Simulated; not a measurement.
Trial structure: C2H8FSi2 (charge +1), drawn as F[C@H]([SiH3])[CH+][SiH3].

```xyz
13

Si    -2.1575    -0.0410    -0.4127
Si     1.9280     0.6880     0.2895
F      1.1811    -1.8697     0.1931
C      0.6905    -0.6322    -0.1773
C     -0.6047    -0.3802     0.5276
H     -1.9751     1.1671    -1.2306
H     -3.2666     0.1648     0.5304
H     -2.4582    -1.1847    -1.2863
H      3.2000     0.4317    -0.4018
H      2.1457     0.6651     1.7436
H      1.4094     2.0050    -0.1090
H      0.5510    -0.6139    -1.2787
H     -0.6436    -0.4001     1.6122
```
Charge +1, spin multiplicity 1.

### Question
Describe the outcome of relaxing it with PBE-D3(BJ)/def2-TZVP, restricted.

### Answer
After 27 energy evaluations the energy has fallen by 48.6 kcal/mol and it rearranges, SMILES F[CH+]C([SiH3])[SiH3]. Against the intended bonding: No longer counted as bonds: Si2–C4 (1.87 → 2.83 Å). Newly counted as bonds: Si2–C5 (2.76 → 1.98 Å). The end point (C1): minimum.

Final geometry:
Bond lengths (Å): Si1–C5 2.016, Si1–H6 1.486, Si1–H7 1.484, Si1–H8 1.485, Si2–C5 1.979, Si2–H9 1.486, Si2–H10 1.485, Si2–H11 1.486, F3–C4 1.298, C4–C5 1.380, C4–H12 1.099, C5–H13 1.100; angles (°): C5–Si1–H6 105.6, C5–Si1–H7 100.2, C5–Si1–H8 106.8, H6–Si1–H7 114.8, H6–Si1–H8 113.5, H7–Si1–H8 114.3, C5–Si2–H9 105.6, C5–Si2–H10 103.5, C5–Si2–H11 105.2, H9–Si2–H10 114.0, H9–Si2–H11 113.0, H10–Si2–H11 114.1, F3–C4–C5 122.3, F3–C4–H12 112.5, C5–C4–H12 125.1, Si1–C5–Si2 99.1, Si1–C5–C4 106.8, Si1–C5–H13 109.2, Si2–C5–C4 113.4, Si2–C5–H13 113.8, C4–C5–H13 113.3.

Another start of this set ends 76.7 kcal/mol lower at this level (bonds 5 C–H, 3 C–Si, 1 F–Si, 4 H–Si, 1 Si–Si; C1). Bonds are judged by distance (1.2 times the sum of covalent radii, 1.32 for bridging hydrogen, 1.5 where pieces are held stiffly; atoms across a flat four-ring of two O, N, S or halogen bridges, and doubly bridged s-block atoms, are not joined).
